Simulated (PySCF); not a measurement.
H$_{2}$OSi, charge +1, doublet, geometry from GFN2-xTB (a state made from the parent by changing its charge; the spin is typed, not shown lowest), atoms displaced at random by about 0.03 Å a coordinate.

Here is a job for PySCF.
```python
from pyscf import gto, scf, dft

mol = gto.M(
    atom='''
Si    0.079143   -0.398704    0.001743
O    -0.237096    1.035688    0.026893
H    -0.856232   -1.599438   -0.002985
H     1.272741   -1.278144    0.054532
''',
    basis='def2-svp',
    charge=1,
    spin=1,
    verbose=4,
)

mf = dft.UKS(mol)
mf.xc = 'tpss'
mf.kernel()
g = mf.nuc_grad_method()
grad = g.kernel()
```

Question: What is the computed HOMO energy (TPSS/def2-SVP, gradient (PySCF))?

Answer: -16.45 eV

Question: Predict the Mulliken (on the basis functions themselves) charges in atom order from TPSS/def2-SVP, gradient.

Answer: Si1 0.78, O2 -0.04, H3 0.14, H4 0.13

Question: Estimate the number of basis functions that TPSS/def2-SVP, gradient returns for this input.

Answer: 42

Question: Estimate the total energy that TPSS/def2-SVP, gradient returns for this input.

Answer: -365.3639 Eh

Question: Predict the <S^2> from TPSS/def2-SVP, gradient.

Answer: 0.761

These values belong to the state on which the SCF converged, which isn't shown to be the lowest.
